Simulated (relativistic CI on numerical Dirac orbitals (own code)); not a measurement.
# One change at a time: Th XXV

Base calculation: Dirac-Coulomb-Breit CI, orbitals from a KLI potential per configuration, a model potential for QED, unscaled Slater integrals.

Configuration list (outside the closed core [Kr] 4d10): 4f14 5s2 5p4, 4f14 5s 5p5, 4f14 5s2 5p3 5d, 4f14 5p6, 4f14 5s 5p4 5d, 4f14 5s2 5p3 5f, 4f13 5s2 5p5, 4f14 5s 5p4 5f, 4f14 5s2 5p3 5g, 4f14 5p5 5d, 4f14 5s2 5p3 6s, 4f14 5s 5p3 5d2, 4f14 5s 5p4 5g, 4f14 5s2 5p2 5d 5f, 4f14 5s2 5p3 6p, 4f13 5s2 5p4 5d, 4f14 5p5 6s, 4f14 5s 5p4 6s, 4f14 5s2 5p3 6d, 4f14 5s 5p3 5d 6s, 4f14 5s2 5p2 5f 6s, 4f14 5s2 5p2 5d2, 4f14 5s2 5p 5d3, 4f14 5s 5p2 5d3, 4f14 5s2 5p 5d2 5f, 4f14 5s 5p2 5d2 5f, 4f14 5p4 5d2, 4f14 5p3 5d3, 4f14 5p3 5d2 5f, 4f13 5p5 5d2, 4f14 5s2 5p2 5d 6s, 4f14 5s2 5p 5d2 6s, 4f14 5s 5p2 5d2 6s, 4f14 5s2 5p 5d 5f 6s, 4f14 5s 5p2 5d 5f 6s, 4f14 5p5 5f, 4f13 5p6 5f, 4f14 5s2 5p2 6s2, 4f14 5s2 5p 5d 6s2, 4f14 5s 5p2 5d 6s2, 4f14 5s2 5p 5f 6s2, 4f14 5s 5p2 5f 6s2. Double excitations out of closed p, d and f shells are left out; levels of such configurations are missing from the list, as are those of other unlisted configurations, and high levels can miss mixing partners. These lack a partner that the ground configuration has and come out too high: 4f13 5s2 5p4 5d, 4f14 5s2 5p3 5g, 4f14 5s 5p4 5g, 4f14 5s2 5p3 6p, 4f14 5s2 5p3 6d.

The lowest level and the first level of each name with at least 55 % of one term (blank where a level has no safe partner in the second run):

```tsv
Level	Base (cm⁻¹)	Shift (cm⁻¹)
4f14 5s2 5p4 3P_2	0	0
4f14 5s2 5p4 1S_0	44096	
4f14 5s2 5p4 3P_1	448403	-448403
4f14 5s2 5p4 1D_2	470296	-438673
4f14 5s2 5p3 5d 3P°_0	778341	
4f14 5s2 5p4 3P_0	936883	
4f14 5s 5p5 3P°_2	980116	-559743
4f14 5s2 5p3 5d 3G°_5	1310902	-564370
4f14 5s 5p5 3P°_0	1447529	-1027156
4f13 5s2 5p5 3G_5	1726838	
4f13 5s2 5p5 1D_2	1745039
```

At this charge energies of transitions that change n are usually good to better than 1 %, and those within a shell (Δn = 0) to a few per cent.

One thing was changed in a second run, which moved the levels as shown. Which?
A. valence Slater integrals scaled by 0.9
B. non-relativistic limit
C. configuration mixing switched off
D. QED terms removed
E. Breit term removed

B. Non-relativistic limit. Without relativity the fine structure collapses and s electrons lose their extra binding.

LS names give the leading component of a level, which can be under half, so a name can repeat, a term be missing and a line seem to break the LS rules.

Of two timed runs behind this, the shorter took 8.8 s of wall time and the longer 12 s, on one thread of Intel Xeon 6975P-C (Granite Rapids). The hosts were shared with other jobs, which can slow a run.
